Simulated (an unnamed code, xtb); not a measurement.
# Relaxing a trial structure of C2BF−

The starting geometry of this gas-phase doublet has its atoms placed at random.

```yaml
atoms:
  - { symbol: C, position_ang: [1.5415, 0.5029, -0.3771] }
  - { symbol: C, position_ang: [-1.0250, 0.6950, 0.3452] }
  - { symbol: B, position_ang: [0.8028, 0.3562, 1.0664] }
  - { symbol: F, position_ang: [0.3335, 1.3382, 0.1858] }
```

Problem. One run relaxed it with r2SCAN-D4/def2-SVPD. What is a likely outcome?

Solution. It ends as a structure given below by its coordinates. Distances that change by over a tenth: C1–F4 (1.57 → 2.77 Å). Contacts that open: C2–F4 (1.51 → 2.77 Å). Contacts that close: C1–C2 (2.67 → 1.37 Å), C2–B3 (1.99 → 1.49 Å).

The energy falls by 11.31 eV over 15 steps:

```json
{"step": "1", "E − E(last) (eV)": "11.307"}
{"step": "3", "E − E(last) (eV)": "7.578"}
{"step": "4", "E − E(last) (eV)": "6.694"}
{"step": "6", "E − E(last) (eV)": "5.228"}
{"step": "7", "E − E(last) (eV)": "4.775"}
{"step": "9", "E − E(last) (eV)": "3.426"}
{"step": "10", "E − E(last) (eV)": "1.878"}
{"step": "12", "E − E(last) (eV)": "0.146"}
{"step": "13", "E − E(last) (eV)": "0.007"}
{"step": "15", "E − E(last) (eV)": "0.000"}
```

Final geometry (Å):

```csv
atom,x (Å),y (Å),z (Å)
C,1.0974,-0.2763,0.3080
C,-0.2140,-0.2408,0.6850
B,0.4041,1.0370,0.2439
F,0.3652,2.3725,-0.0166
```

From the same start GFN2-xTB reaches the same bonding as this run.

From so rough a start the end depends on the optimiser's path, so another program may land elsewhere. The end wasn't checked by frequencies. Open shells are spin-unrestricted. Run with the unnamed code, 4.7 min on 1 thread of AMD EPYC (Zen 3), with other jobs on the host.
